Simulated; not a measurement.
Reactions of C$_{3}$H$_{8}$AlN, SMILES `NC=C[CH2][AlH2]`.

Program: an electronic-structure code. Geometries: PBE0-D4/def2-TZVP. ΔE: electronic, gas phase. CBS: MP2 limit from def2 TZ/QZ plus the TZ coupled-cluster correction, frozen cores. This one scheme is used for every species. Double bonds are as drawn, so ΔE can hold a change between cis and trans. Functionals use def2-TZVPP. Elements past krypton have def2 core potentials. For Br, Ge, Sn outer-core shells are correlated without core-valence functions, which leaves a few kJ/mol of doubt a bond. Scalar relativity is left out up to krypton. Each species was taken in one conformer, which may not be the lowest.

| reaction | CCSD(T)/CBS(def2) (kJ/mol) |
| --- | --- |
| `N/C=C/[CH2][AlH2]` + H–F → `N/C=C\F` + `[CH3][AlH2]` | 61 |
| `N/C=C/[CH2][AlH2]` + `[CH3][SnH]([OH])[Br]` → `[CH3][SnH]([OH])[AlH2]` + `N/C=C/CBr` | ? |
| `N/C=C/[CH2][AlH2]` + GeH₄ → `[AlH2][GeH3]` + `C/C=C/N` | -15 |
| `N/C=C/[CH2][AlH2]` → `C/C=C\[NH][AlH2]` | -95 |
| `N/C=C/[CH2][AlH2]` → `C[N]1C[CH2][AlH]1` | ? |
| `N/C=C/[CH2][AlH2]` → `C/C=[C](\N)[AlH2]` | 0 |

Question: Fill in the missing values. (Best estimate.)

Answer: Computed: `N/C=C/[CH2][AlH2]` + `[CH3][SnH]([OH])[Br]` → `[CH3][SnH]([OH])[AlH2]` + `N/C=C/CBr`: +142.2 kJ/mol; `N/C=C/[CH2][AlH2]` → `C[N]1C[CH2][AlH]1`: -71.3 kJ/mol.

Largest T1 diagnostic: 0.013, for `[CH3][SnH]([OH])[AlH2]`.

Wall times of runs on species here (2 to 13 atoms): PBE0-D4/def2-TZVPP single point (13 runs), 0.15 to 3.6 s each; CCSD(T)/def2-TZVPP single point (13 runs), 0.25 s to 3.9 min each. They ran on 2 to 4 threads of various Arm Neoverse and Intel Xeon processors (where recorded). Some hosts were shared with other jobs. The program was a development build.
